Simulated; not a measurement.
Species: As11In11H28 rod of 4 cages, charge 0, multiplicity 1, gas phase. Level: PBE-D3(BJ)/def2-SVP. def2 core potentials replace the inner electrons of In. 1 Ha = 27.2114 eV.

```tsv
state (all at the geometry of the parent)	total energy (Ha)
parent, N electrons	-26696.68769
N − 1 electrons	-26696.44122
N + 1 electrons	-26696.74849
```

The Kohn–Sham HOMO–LUMO gap of the parent is 2.17 eV, and the atom farthest from the centroid lies 8.1 Å from it.

**Question.** Work out the vertical ionisation energy, the vertical electron affinity and the fundamental gap. Read what the fundamental gap exceeds the Kohn–Sham gap by as a charging energy e²/C, and give C and the radius of a conducting sphere of that capacitance.

**Answer.** IE = E(N − 1) − E(N) = 0.24647 Ha = 6.71 eV. EA = E(N) − E(N + 1) = 0.06080 Ha = 1.65 eV. Both are measured against an electron at rest far away. Fundamental gap IE − EA = 5.06 eV. The basis has no diffuse functions, which puts the anion too high, so the affinity is too small and the gap too large. Charging energy U = 5.06 − 2.17 = 2.89 eV. C = e²/U = 0.1602 aF·eV / 2.89 eV = 0.055 aF. A sphere has C = 4πε₀R, so R = 14.40 eV·Å / U = 5.0 Å, against 8.1 Å to the farthest nucleus. The reading is a model: it holds as far as a semilocal functional adds the electron as a classical charge, and a dielectric around the species lowers U.
